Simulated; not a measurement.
Reactions of `[OH][GeH2][SeH]`.

Computed with an electronic-structure code on PBE0-D4/def2-TZVP structures; ΔE is electronic, products minus reactants. CCSD(T)/CBS adds triple-zeta CCSD(T) − MP2 to the extrapolated MP2 energy (def2 sets, frozen cores). This one scheme is used for every species. DFT in def2-TZVPP. For Ge, Se outer-core shells are correlated without core-valence functions, which leaves a few kJ/mol of doubt a bond. Scalar relativity is left out up to krypton. One conformer a species, not always the lowest.

| reaction | MP2/CBS(def2) (kJ/mol) | HF/CBS(def2) (kJ/mol) | r2SCAN-D4 (kJ/mol) | CCSD/CBS(def2) (kJ/mol) | CCSD(T)/CBS(def2) (kJ/mol) |
| --- | --- | --- | --- | --- | --- |
| `[OH][GeH2][SeH]` + `N=C[SiH3]` → `N=C([SiH3])[SeH]` + `[OH][GeH3]` | 81 | 101 | 77 | 88 | 84 |
| `[OH][GeH2][SeH]` + H–F → `[OH][GeH2][F]` + H₂Se | 2 | -30 | -11 | -6 | -4 |
| `[OH][GeH2][SeH]` + `C#C[SiH3]` → `[OH][GeH2][C]#C[SiH3]` + H₂Se | 47 | 44 | 49 | 45 | 45 |
| `[OH][GeH2][SeH]` + `FCS` → `FC(S)[SeH]` + `[OH][GeH3]` | 122 | 137 | 124 | 124 | 122 |
| `[OH][GeH2][SeH]` + acetylene → `C#C[SeH]` + `[OH][GeH3]` | 113 | 114 | 110 | 114 | 113 |
| `[OH][GeH2][SeH]` + H₂Se → `[SeH][SeH]` + `[OH][GeH3]` | 74 | 65 | 70 | 71 | 71 |
| `[OH][GeH2][SeH]` + `NCF` → `[OH][GeH2][NH]CF` + H₂Se | 47 | 49 | 51 | 45 | 44 |
| `[OH][GeH2][SeH]` + `N[SiH](O)Cl` → `[OH][GeH2][NH][SiH](O)Cl` + H₂Se | 32 | 37 | 35 | 30 | 29 |
| `[OH][GeH2][SeH]` + `O[SiH](O)O` → `[OH][GeH2][O][SiH](O)O` + H₂Se | 5 | -7 | 4 | 1 | 1 |
| `[OH][GeH2][SeH]` + NH₃ → `[NH2][GeH2][OH]` + H₂Se | 61 | 51 | 62 | 56 | 57 |

Largest T1 diagnostic: 0.013, for `C#C`.

Wall-clock times of runs on species here (2 to 12 atoms): PBE0-D4/def2-TZVPP single point (22 runs), 0.15 to 7 s each on 2 to 4 threads, plus one NVIDIA H100 GPU for 2 of the runs; PBE0-D4/def2-TZVP vibrational analysis (18 runs), 1.2 s to 4.3 min each on 2 to 4 threads. They ran on various AMD EPYC, Arm Neoverse and Intel Xeon processors (where recorded). Some hosts and some GPUs were shared, so the times are rough. The program was a development build.
